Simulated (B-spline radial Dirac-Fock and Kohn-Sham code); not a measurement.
X-ray emission lines of Sg³⁶⁺

System: Sg³⁶⁺ in the configuration [Xe] 4f14 5d2 (predicted ground configuration).

The run's input, task.json:

```json
{"items": [{
  "Z": 106,
  "q": 36,
  "cfg": [[1, 0, 2], [2, 0, 2], [2, 1, 6], [3, 0, 2], [3, 1, 6], [3, 2, 10], [4, 0, 2], [4, 1, 6], [4, 2, 10], [4, 3, 14], [5, 0, 2], [5, 1, 6], [5, 2, 2]],
  "A": 269,
  "rrms": 5.9666,
  "do": ["binding"]
}]}
```

Run with: `python xray_run.py task.json out`

The computed values come from an atomic code on a B-spline grid: ΔSCF Dirac-Fock with Breit, self-energy and vacuum polarisation, finite nucleus, configuration average. A line energy is the difference of two single-hole energies; the list is a selection of electric-dipole transitions between resolved j subshells. The model has no electron correlation.

```tsv
line	energy (keV)	wavelength (Å)
K-N3	163.118	0.076009
K-N2	162.576	0.076262
K-M3	158.398	0.078274
K-M2	156.500	0.079223
K-L3	140.820	0.088045
K-L2	132.949	0.093257
L1-O3	32.654	0.37969
L1-N3	31.200	0.39738
L1-N2	30.658	0.40440
L2-N4	30.518	0.40627
L2-N1	29.402	0.42169
L1-M3	26.480	0.46821
```
